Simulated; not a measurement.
Consider the cleavage of the Si–Al bond: `[CH3][AlH][SiH2]C` + `[OH][GeH3]` → `C[SiH2][O][GeH3]` + `[CH3][AlH2]`.

Gas-phase electronic energies from the program, PBE0-D4/def2-TZVP geometries. CCSD(T)/CBS adds triple-zeta CCSD(T) − MP2 to the extrapolated MP2 energy (def2 sets, frozen cores). This one scheme is used for every species. Functionals use def2-TZVPP. B3LYP here is the variant with VWN-RPA as its local correlation; programs differ in this. For Ge outer-core shells are correlated without core-valence functions, which leaves a few kJ/mol of doubt a bond. Scalar relativity is left out up to krypton. Each species was taken in one conformer, which may not be the lowest.

`[CH3][AlH][SiH2]C`:

```xyz
13

C     1.543   -0.075   -1.811
Al    1.413    0.706   -0.022
Si   -0.564    0.374    1.408
C    -1.918   -0.675    0.618
H     2.433   -0.709   -1.890
H     0.675   -0.676   -2.092
H     1.664    0.713   -2.563
H     2.636    1.582    0.508
H    -1.142    1.700    1.788
H    -0.152   -0.263    2.698
H    -1.542   -1.670    0.369
H    -2.277   -0.214   -0.304
H    -2.768   -0.793    1.293
```

`[OH][GeH3]`:

Z-matrix (Å, degrees):
```
Ge
O 1 1.783
H 1 1.531 2 104.3
H 1 1.541 2 109.9 3 119.6
H 1 1.541 2 109.9 3 -119.6
H 2 0.959 1 112.7 3 180.0
```

`C[SiH2][O][GeH3]`:

```xyz
12

C    -1.786   -1.066    0.852
Si   -0.688    0.354    0.372
O     0.660   -0.237   -0.347
Ge    2.107    0.511   -1.048
H    -2.077   -1.646   -0.027
H    -2.695   -0.698    1.336
H    -1.274   -1.734    1.549
H    -0.313    1.152    1.577
H    -1.404    1.271   -0.563
H     2.967   -0.652   -1.555
H     2.828    1.309    0.052
H     1.674    1.436   -2.198
```

`[CH3][AlH2]`:

```xyz
7

C     0.215    0.466    0.733
Al   -0.279   -0.563   -0.848
H     0.437   -0.168    1.595
H     1.124    1.044    0.525
H    -0.554    1.187    1.021
H     0.279   -2.036   -1.064
H    -1.222    0.069   -1.962
```

```csv
level,ΔE (kcal/mol)
LDA (SPW92),-21.2
B3LYP,-26.1
```

**Question.** What does CCSD(T)/CBS give? (Estimate.)

**Answer.** The calculation gave: -26.5 kcal/mol. The listed levels differ from it by 5.3, 0.4 kcal/mol.

Largest T1 diagnostic among the species: 0.011.

In def2-TZVPP, CCSD(T) changes the Hartree–Fock value by +6.2 kcal/mol (the triples alone add +0.8 kcal/mol) and MP2 changes it by +4.2 kcal/mol. At CCSD(T), def2-SVP lies +0.9 kcal/mol from the extrapolated value and def2-TZVPP +0.1 kcal/mol.

CCSD(T)/CBS has its own doubt, a few kJ/mol and more with outer-core shells, so smaller differences from it don't rank the levels.

Wall times of runs on species here (6 to 13 atoms): CCSD(T)/def2-SVP single point (4 runs), 0.45 to 8 s each; PBE0-D4/def2-TZVPP single point (4 runs), 0.4 to 3.4 s each; PBE0-D4/def2-TZVP relaxation (4 runs), 2.2 to 30 s each; CCSD(T)/def2-TZVPP single point (4 runs), 2.5 s to 4 min each; PBE0-D4/def2-TZVP vibrational analysis (4 runs), 11 s to 2.6 min each. They ran on 2 to 4 threads of various Arm Neoverse and Intel Xeon processors (where recorded). Some hosts were shared, so the times are rough. The program was a development build.
